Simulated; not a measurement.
CH$_{3}$Se$_{2}$, charge -1, singlet, at a GFN2-xTB geometry (a state made from the parent by changing its charge) (a gas-phase anion, which may not be bound at this level); R2SCAN/def2-SVP.

The input:
Input:
```yaml
crystal:
  periodic: [false, false, false]
  atoms:
    - {symbol: C, position_ang: [-2.10139081, -0.41470336, 0.07274637]}
    - {symbol: Se, position_ang: [-0.57385722, 0.81486359, -0.08153348]}
    - {symbol: Se, position_ang: [1.15377008, -0.68584014, 0.05986510]}
    - {symbol: H, position_ang: [-2.03402673, -0.93766532, 1.02503713]}
    - {symbol: H, position_ang: [-3.01751918, 0.17020105, 0.02080586]}
    - {symbol: H, position_ang: [-2.05714656, -1.13111290, -0.74559625]}
basis:
  gaussian:
    orbitals: def2-SVP
hamiltonian:
  xc: r2scan
total_charge: -1
scf: {lower_state_search: full}
```

Problem. What does the program print? Leave out banner, timings and long lists.

Solution. 
```
Functional definition: r2SCAN
1024 factors; their error is unknown
mean field evaluation 1: about -131766.4841 eV, gradient 3.3e1 eV
mean field evaluation 2: about -131762.4088 eV, gradient 5.0e1 eV
mean field evaluation 4: about -131769.0886 eV, gradient 2.0e0 eV
mean field evaluation 8: about -131769.1010 eV, gradient 2.4e-2 eV
mean field evaluation 16: about -131768.9006 eV, gradient 2.3e-5 eV
mean field -131768.90063816 eV, -4842.4177822836 hartree, gradient 2.3e-5 eV, S^2 0.000000; 0 other end points of the search recorded, 0 dependent functions left out
reference -131768.90064574 eV, -4842.4177825624 hartree; 39, 39 occupied and 54, 54 virtual orbitals, 1024 factors
Total energy: -131768.90064574 eV, -4842.4177825624 hartree
```
